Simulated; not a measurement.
`C[O][Ge]([F])([F])[F]` + `[F][In]([Cl])[GeH3]` → `[F][Ge]([F])([F])[GeH3]` + `C[O][In]([F])[Cl]`  (redistribution)

Calculated with an electronic-structure code (gas phase, PBE0-D4/def2-TZVP geometries, no zero-point term in ΔE). CBS: MP2 limit from def2 TZ/QZ plus the TZ coupled-cluster correction, frozen cores. Functionals use def2-TZVPP. HSE06 is defined as in plane-wave codes. Elements past krypton have def2 core potentials. For Ge, In outer-core shells are correlated without core-valence functions, which leaves a few kJ/mol of doubt a bond. Scalar relativity is left out up to krypton. One conformer a species, not always the lowest.

| level | ΔE (kJ/mol) | difference from CCSD(T)/CBS |
| --- | --- | --- |
| PBE-D4 | 45.4 | -9.8 |
| BLYP-D4 | 42.7 | -12.5 |
| r2SCAN-D4 | 56.1 | 0.9 |
| PBE0-D4 | 57.4 | 2.2 |
| r2SCANh-D4 | 60.2 | 5.0 |
| BHLYP-D4 | 64.1 | 8.9 |
| revPBE | 43.4 | -11.8 |
| BLYP | 42.5 | -12.7 |
| r2SCAN | 56.1 | 0.9 |
| HSE06 | 57.8 | 2.6 |
| LC-ωPBE | 51.8 | -3.4 |
| HF/def2-TZVPP | 75.5 | 20.3 |
| HF/def2-QZVPP | 73.9 | 18.7 |
| MP2/def2-QZVPP | 61.2 | 6.0 |
| SCS-MP2/def2-QZVPP | 60.2 | 5.0 |
| CCSD/CBS(def2) | 58.6 | 3.4 |
| CCSD(T)/CBS | 55.2 | 0 |

Largest T1 diagnostic among the species: 0.016.

From r2SCAN to r2SCAN0 (25 % exact exchange), in def2-TZVPP and without D4, ΔE moves by +9.5 kJ/mol. Leaving LDA and LC-ωPBE aside and taking each functional with its dispersion term where it has one, the values, not all of them listed here, spread over 22.9 kJ/mol, from BLYP-D4 to r2SCAN0-D4. LDA lies +8.5 kJ/mol from PBE without D4.

CCSD(T)/CBS has its own doubt, a few kJ/mol and more with outer-core shells, so smaller differences from it don't rank the levels.

Wall times of runs on species here (7 to 9 atoms): BLYP-D4/def2-TZVPP single point (4 runs), 1.8 to 12 s each on 2 to 4 threads; CCSD(T)/def2-TZVPP single point (4 runs), 71 s to 4.4 min each on 2 to 4 threads, plus one NVIDIA H100 GPU for one of the runs. They ran on Arm Neoverse V1 or Arm Neoverse V2 (where recorded). Some hosts and some GPUs were shared, so the times are rough. The program was a development build.
